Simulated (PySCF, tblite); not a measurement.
Isomers of C5H12ClNSi2. All values are computed: GFN2-xTB (tblite) harmonic vibrations without scaling, gas phase. The method is semi-empirical: single wavenumbers can be off by several per cent or more. Modes of hydrogen on silicon can be 10 to 20 % off. One conformer each.

Electronic energies: PBE0/pcSseg-1 single points on the GFN2-xTB geometries (PySCF, gas phase).

```tsv
SMILES	electronic energy, lowest = 0 (kcal/mol)
N#CC[C@H](Cl)[SiH2]CC[SiH3]	43.4
C[C@]1(N[SiH3])C=C(Cl)C[SiH2]1	35.2
C=CC[Si@@H](Cl)/N=C\C[SiH3]	12.9
[SiH3]N[C@@H]1C=CCC[Si@H]1Cl	0.0
```

**Question.** How do GFN2-xTB zero-point energies change the relative energies?

**Answer.** 
```csv
SMILES,ZPE (kcal/mol),of it from modes above 1550 cm⁻¹,electronic (kcal/mol),"with ZPE, lowest = 0 (kcal/mol)",lowest mode (cm⁻¹),rings
[SiH3]N[C@@H]1C=CCC[Si@H]1Cl,97.5,50.0,0.0,0.0,20,1
C=CC[Si@@H](Cl)/N=C\C[SiH3],95.0,52.4,12.9,10.5,20,0
C[C@]1(N[SiH3])C=C(Cl)C[SiH2]1,94.8,49.3,35.2,32.5,37,1
N#CC[C@H](Cl)[SiH2]CC[SiH3],93.6,49.2,43.4,39.5,26,0
```

The zero-point energies span 3.9 kcal/mol, from `N#CC[C@H](Cl)[SiH2]CC[SiH3]` to `[SiH3]N[C@@H]1C=CCC[Si@H]1Cl`. The order is unchanged.

**Question.** And how do the electronic energies of GFN2-xTB itself compare?

**Answer.** `[SiH3]N[C@@H]1C=CCC[Si@H]1Cl` 0.0; `C=CC[Si@@H](Cl)/N=C\C[SiH3]` 16.5; `C[C@]1(N[SiH3])C=C(Cl)C[SiH2]1` 20.1; `N#CC[C@H](Cl)[SiH2]CC[SiH3]` 56.7 kcal/mol, lowest = 0. Against the energies above, taken from the same isomer `[SiH3]N[C@@H]1C=CCC[Si@H]1Cl`, the largest difference is 15.1 kcal/mol.

Wall times with 21 atoms in the input: PBE0/pcSseg-1 NMR shielding in PySCF (4 runs), 55 s to 2.9 min each. They ran on one thread of various Arm Neoverse and Intel Xeon processors. The times give a sense of scale. The hosts were shared, so the times are rough.
